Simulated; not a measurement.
Series GeXY, Y = chloro, computed as singlets and as triplets. All species are isolated molecules in the gas phase. One relaxed conformer stands for each flexible species; it need not be the lowest. Strings in code marks are SMILES.

Quantity: adiabatic spin-state energy, in eV.

Case: `N#[C][Ge][Cl]`: multiplicity 3 minus multiplicity 1. The other species in the difference include `N#[C][Ge][Cl]` (neutral, multiplicity 1). Geometry of `N#[C][Ge][Cl]` (neutral, multiplicity 3, Å):

```xyz
4

N     -2.0510    -0.3160     0.1234
C     -0.9831     0.0705    -0.1112
Ge     0.7188     0.8199    -0.4811
Cl     2.3152    -0.5744    -0.8921
```

What adiabatic spin-state energy does B3LYP/cc-pVTZ // B3LYP-D3(BJ)/def2-TZVP give?

2.23 eV.
